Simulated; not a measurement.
Species: Md11+. Configuration: [Rn] 5f4.

All-electron calculation, scalar-relativistic Kohn-Sham, exchange-only LDA, spin-polarised, spherical densities, point nucleus; open shells are filled with parallel spins first (spin-orbit coupling, left out, can overturn this in heavy ions). Program: a radial shooting solver on a logarithmic mesh with Libxc functionals.

Energy parts (eV):
| part | energy |
|---|---|
| total | -968494.82 |
| kinetic | 1197880.31 |
| electron-nucleus | -2487961.77 |
| Hartree | 335872.14 |
| exchange | -14285.49 |

Orbitals (lengths in bohr, moments of r in powers of bohr; r(90%) holds 90 % of the orbital's charge):
| orbital | occ. | eigenvalue (eV) | r(90%) |
|---|---|---|---|
| 1s down | 1 | -146797.8 | 0.0221 |
| 1s up | 1 | -146797.8 | 0.0221 |
| 2s up | 1 | -28656.78 | 0.0776 |
| 2s down | 1 | -28656.72 | 0.0776 |
| 2p up | 3 | -22905.79 | 0.0780 |
| 2p down | 3 | -22905.73 | 0.0780 |
| 3s up | 1 | -7605.204 | 0.188 |
| 3s down | 1 | -7604.323 | 0.188 |
| 3p up | 3 | -6044.729 | 0.202 |
| 3p down | 3 | -6043.797 | 0.202 |
| 3d up | 5 | -4896.191 | 0.190 |
| 3d down | 5 | -4895.426 | 0.190 |
| 4s up | 1 | -2194.880 | 0.392 |
| 4s down | 1 | -2194.231 | 0.392 |
| 4p up | 3 | -1687.556 | 0.433 |
| 4p down | 3 | -1686.942 | 0.433 |
| 4d up | 5 | -1250.182 | 0.457 |
| 4d down | 5 | -1249.496 | 0.457 |
| 4f up | 7 | -811.2267 | 0.458 |
| 4f down | 7 | -810.2857 | 0.458 |
| 5s up | 1 | -669.4559 | 0.775 |
| 5s down | 1 | -666.6214 | 0.774 |
| 5p up | 3 | -503.5030 | 0.881 |
| 5p down | 3 | -500.0913 | 0.880 |
| 5d up | 5 | -348.7461 | 1.01 |
| 5d down | 5 | -345.0330 | 1.01 |
| 6s up | 1 | -243.1784 | 1.51 |
| 6s down | 1 | -240.3697 | 1.52 |
| 5f up | 4 | -200.8652 | 1.26 |
| 5f down | 0 | -197.2248 | 1.27 |
| 6p up | 3 | -191.5859 | 1.75 |
| 6p down | 3 | -189.5361 | 1.77 |

The highest occupied level is 6p down at -189.54 eV. The configuration is held as typed, so some empty levels lie below it. For comparison, the ionisation energy in NIST's Atomic Spectra Database is 215 eV (theoretical). In exact Kohn-Sham theory the highest level is minus the ionisation energy, but local and semilocal functionals leave it too shallow, through self-interaction and a potential that decays too fast; potentials with the right tail come closer. Spin moment in Bohr magnetons: 4. Summed over all electrons, <r^2> = 29.10 bohr^2, which gives a Langevin (diamagnetic) susceptibility term of -23 x 10^-6 cm^3/mol. The density falls to 0.001 e/bohr^3 at r = 2.56 bohr.

Cost: the run behind this took 0.32 s (wall time) on one thread (processor not recorded).
